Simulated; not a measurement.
Consider the substitution at a C–Te bond: `[CH3][Zn][Te]C` + H₂Se → `C[SeH]` + `[CH3][Zn][TeH]`.

Computed with an electronic-structure code on PBE0-D4/def2-TZVP structures; ΔE is electronic, products minus reactants. CCSD(T)/CBS adds triple-zeta CCSD(T) − MP2 to the extrapolated MP2 energy (def2 sets, frozen cores). Functionals use def2-TZVPP. def2 core potentials past Kr. For Se, Te outer-core shells are correlated without core-valence functions, which leaves a few kJ/mol of doubt a bond. Scalar relativity is left out up to krypton. One conformer a species, not always the lowest.

`[CH3][Zn][Te]C`:

```xyz
10

C    -1.924    0.343   -1.708
Zn   -0.801   -0.572   -0.410
Te    0.633   -1.750    1.249
C     1.962   -0.088    1.633
H    -2.538    1.103   -1.220
H    -1.312    0.829   -2.471
H    -2.587   -0.370   -2.204
H     2.681   -0.445    2.368
H     2.481    0.197    0.722
H     1.406    0.751    2.043
```

H₂Se:

```xyz
3

Se   -0.089    0.186    0.653
H     0.503   -0.981   -0.011
H    -0.414    0.795   -0.641
```

`C[SeH]`:

Z-matrix (Å, degrees):
```
C
Se 1 1.949
H 1 1.088 2 110.6
H 1 1.087 2 110.6 3 -123.3
H 1 1.089 2 106.0 3 118.4
H 2 1.468 1 95.4 3 61.7
```

`[CH3][Zn][TeH]`:

```xyz
7

C    -1.395    0.059    0.029
Zn    0.518    0.129   -0.304
Te    2.972    0.222   -0.735
H    -1.893   -0.559   -0.722
H    -1.590   -0.371    1.014
H    -1.826    1.061   -0.002
H     3.213   -0.541    0.719
```

Is it downhill or uphill in electronic energy at CCSD(T)/CBS, and by how much? (An estimate is asked.)

The program gave: Uphill: ΔE = +0.8 kcal/mol.

What do these levels give: B2PLYP, PBE-QIDH, SCS-MP2/def2-TZVPP, MP2/def2-QZVPP, HF/CBS(def2), CCSD/CBS(def2)? (Estimate.)

Computed: B2PLYP -0.3, PBE-QIDH -0.7, SCS-MP2/def2-TZVPP -0.2, MP2/def2-QZVPP 0.9, HF/CBS(def2) -2.0, CCSD/CBS(def2) 0.3 kcal/mol.

Largest T1 diagnostic among the species: 0.013.

From BLYP to BHLYP (50 % exact exchange), in def2-TZVPP and without D4, ΔE moves by −1.0 kcal/mol. Leaving LDA and LC-ωPBE aside and taking each functional with its dispersion term where it has one, the values, not all of them listed here, spread over 1.4 kcal/mol, from ωB97X-V to BLYP-D4.

Wall times of runs on species here (3 to 10 atoms): BLYP-D4/def2-TZVPP single point (4 runs), 0.5 to 1.6 s each on 2 to 4 threads; PBE0-D4/def2-TZVPP single point (4 runs), 0.56 to 2.7 s each on 2 to 4 threads; wB97X-V/def2-TZVPP single point (4 runs), 1.3 to 6.5 s each on 2 to 4 threads; CCSD(T)/def2-TZVPP single point (2 runs), 1.4 to 17 s each on 2 threads; MP2/def2-QZVPP single point, 9.5 s on 2 threads; PBE0-D4/def2-TZVP vibrational analysis (4 runs), 4.5 s to 2.1 min each on 2 to 4 threads. They ran on various AMD EPYC, Arm Neoverse and Intel Xeon processors (where recorded). Some hosts were shared, so the times are rough. The program was a development build.
